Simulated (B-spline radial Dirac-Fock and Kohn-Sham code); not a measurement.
**Scattering functions of Hf²²⁺**

System: hafnium as Hf²²⁺, configuration [Kr] 4d10 4f4.

Input file task.json (cfg lists n, l and occupation; rrms is the nuclear radius in fm):

```json
{"items": [{
  "Z": 72,
  "q": 22,
  "cfg": [[1, 0, 2], [2, 0, 2], [2, 1, 6], [3, 0, 2], [3, 1, 6], [3, 2, 10], [4, 0, 2], [4, 1, 6], [4, 2, 10], [4, 3, 4]],
  "A": 180,
  "rrms": 5.347,
  "do": ["scatter"],
  "s": [0.0, 0.07, 0.08, 0.1, 0.12, 0.14, 0.16, 0.19, 0.23, 0.27, 0.32, 0.37, 0.44, 0.52, 0.62, 0.73, 0.86, 1.02, 1.2, 1.42, 1.68, 1.99, 2.35],
  "pz": [0, 0.1, 0.2, 0.3, 0.4, 0.5, 0.6, 0.8, 1.0, 1.2, 1.4, 1.6, 1.8, 2.0, 2.5, 3.0, 4.0, 5.0, 7.0, 10.0, 15.0, 20.0, 30.0, 40.0, 60.0, 100.0],
  "hv_scatter": [8047.8, 17479.3, 20000, 30000, 50000, 100000, 200000, 500000]
}]}
```

Command: `python xray_run.py task.json out`

Method: relativistic Hartree-Fock (Dirac-Fock) wave functions, averaged over the configuration. Computed with a radial atomic solver. f₀ is the Fourier transform of the spherical electron density, S the Waller-Hartree incoherent function, and s = sin θ/λ.

```
s (Å⁻¹)      f₀       S
      0  50.000   0.000
   0.07  49.760   0.188
   0.08  49.686   0.246
    0.1  49.511   0.382
   0.12  49.299   0.547
   0.14  49.049   0.740
   0.16  48.764   0.959
   0.19  48.272   1.336
   0.23  47.501   1.919
   0.27  46.609   2.584
   0.32  45.344   3.510
   0.37  43.936   4.518
   0.44  41.780   6.021
   0.52  39.144   7.802
   0.62  35.757  10.025
   0.73  32.125  12.376
   0.86  28.208  14.973
   1.02  24.185  17.899
    1.2  20.774  20.887
   1.42  17.918  24.143
   1.68  15.685  27.426
   1.99  13.680  30.568
   2.35  11.573  33.378
```

f₀ starts at the number of electrons, 50, and has fallen to half at s ≈ 0.99 Å⁻¹. The sum of ⟨r²⟩ over the electrons is 6.683 bohr².
